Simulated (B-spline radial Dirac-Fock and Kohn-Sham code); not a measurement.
The computed values come from a B-spline atomic structure program: relaxed Dirac-Fock hole states (ΔSCF) with Breit and QED corrections and a finite nucleus. Correlation and solid-state effects are left out.

Q: Identify the element and charge state from the binding energies below (tabulated ground configuration; the least bound level is included).

```csv
level,binding energy (eV)
K,94194.5
M1,5241.1
M4,3876.8
M5,3761.5
N4,1479.5
N5,1449.7
"N6,7",1172.2
```

A: Po³¹⁺: Z = 84 with 53 electrons, [Kr] 4d10 4f7. The hydrogen-like estimate √(E/Ry) = 83.2 for the K level lies 0.8 below Z (screening lowers it, relativity raises it); the outermost level, at 1172.2 eV, points to the charge.
